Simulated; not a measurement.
Someone proposes this structure and relaxes it. H6O2Si2 (intended: SMILES O[SiH](O)[SiH3]), H9 moved onto O3; pre-relaxed with PBE/def2-TZVP. The geometry shown is the pre-relaxed one.

```xyz
10

O     -0.8228    -1.5923    -1.0863
Si    -0.1002    -0.7808     0.1678
O     -0.8512     1.0750    -0.1665
Si     2.1511    -0.2526     0.1440
H     -1.7629    -1.8140    -0.9916
H     -0.9560    -1.0076     1.3933
H      0.0341     1.4113    -0.4971
H      1.6585     0.7684    -0.9423
H     -0.9856     1.5221     0.6949
H      1.6348     0.6706     1.2840
```
Charge 0, spin multiplicity 1.

Level of theory: frozen-core MP2/def2-TZVP, restricted as run.

After 12 energy evaluations the energy has fallen by 0.036 eV and it keeps the bonding that the shown geometry already has, which is not the intended one, SMILES O[Si@H]([OH2+])[SiH2-]. The end point (C1): minimum.

Final geometry:
```xyz
10

O     -0.8132    -1.5654    -1.0779
Si    -0.0887    -0.7669     0.1651
O     -0.8453     1.0364    -0.1406
Si     2.1530    -0.2692     0.1715
H     -1.7508    -1.7719    -0.9975
H     -0.9305    -0.9825     1.3768
H     -0.0337     1.4595    -0.5021
H      1.7016     0.6893    -0.9529
H     -1.0160     1.4797     0.7077
H      1.6236     0.6910     1.2500
```

Another start of this set ends 2.82 eV lower at this level (the intended structure, SMILES O[SiH](O)[SiH3]; Cs). Bonds are judged by distance (1.2 times the sum of covalent radii, 1.32 for bridging hydrogen, 1.5 where pieces are held stiffly; atoms across a flat four-ring of two O, N, S or halogen bridges, and doubly bridged s-block atoms, are not joined).
